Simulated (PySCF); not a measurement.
H2B, charge +1, singlet, at a GFN2-xTB geometry (a state made from the parent by changing its charge). Base run: CCSD(T)/STO-3G in PySCF.

The PySCF input:
```python
from pyscf import gto, scf, cc

mol = gto.Mole()
mol.atom = '''
    B     0.00000000    0.00000000    0.00000000
    H    -0.00000000   -0.00000000   -1.17535462
    H     0.00000000    0.00000000    1.17535462
'''
mol.basis = 'sto-3g'
mol.charge = 1
mol.verbose = 4
mol.build()

mf = scf.RHF(mol)
mf.kernel()

mycc = cc.CCSD(mf)
mycc.kernel()
et = mycc.ccsd_t()
print('E(CCSD(T)) = %.10f' % (mycc.e_tot + et))
mf.analyze()
```

Each row names what was changed in the base input (with any setting that the change needs).

```json
[
 {"change": "base", "ΔE vs base (kcal/mol)": "0.000", "MP2 correlation (Eh)": "-0.02752", "CC correlation without the perturbative part (Eh)": "-0.04013", "basis functions": "7"},
 {"change": "cc.diis_space = 3", "ΔE vs base (kcal/mol)": "0.000", "MP2 correlation (Eh)": "-0.02752", "CC correlation without the perturbative part (Eh)": "-0.04013", "basis functions": "7"},
 {"change": "cart = on", "ΔE vs base (kcal/mol)": "0.000", "MP2 correlation (Eh)": "-0.02752", "CC correlation without the perturbative part (Eh)": "-0.04013", "basis functions": "7"},
 {"change": "cc.conv_tol = 1e-9", "ΔE vs base (kcal/mol)": "0.000", "MP2 correlation (Eh)": "-0.02752", "CC correlation without the perturbative part (Eh)": "-0.04013", "basis functions": "7"},
 {"change": "cc.conv_tol = 1e-5", "ΔE vs base (kcal/mol)": "0.000", "MP2 correlation (Eh)": "-0.02752", "CC correlation without the perturbative part (Eh)": "-0.04013", "basis functions": "7"},
 {"change": "cc.direct = True", "ΔE vs base (kcal/mol)": "0.000", "MP2 correlation (Eh)": "-0.02752", "CC correlation without the perturbative part (Eh)": "-0.04013", "basis functions": "7"},
 {"change": "frozen = 1", "ΔE vs base (kcal/mol)": "0.259", "MP2 correlation (Eh)": "-0.02706", "CC correlation without the perturbative part (Eh)": "-0.03973", "basis functions": "7"},
 {"change": "frozen = 2", "ΔE vs base (kcal/mol)": "…", "MP2 correlation (Eh)": "…", "CC correlation without the perturbative part (Eh)": "…", "basis functions": "7"},
 {"change": "method = ccsd", "ΔE vs base (kcal/mol)": "0.165", "MP2 correlation (Eh)": "-0.02752", "CC correlation without the perturbative part (Eh)": "-0.04013", "basis functions": "7"},
 {"change": "cc.level_shift = 0.2", "ΔE vs base (kcal/mol)": "0.000", "MP2 correlation (Eh)": "-0.02752", "CC correlation without the perturbative part (Eh)": "-0.04013", "basis functions": "7"}
]
```

Problem. Some entries are withheld; supply them.

Solution. 
- frozen = 2, ΔE vs base (kcal/mol): 18.94
- frozen = 2, MP2 correlation (Eh): -0.00777
- frozen = 2, CC correlation without the perturbative part (Eh): -0.01021
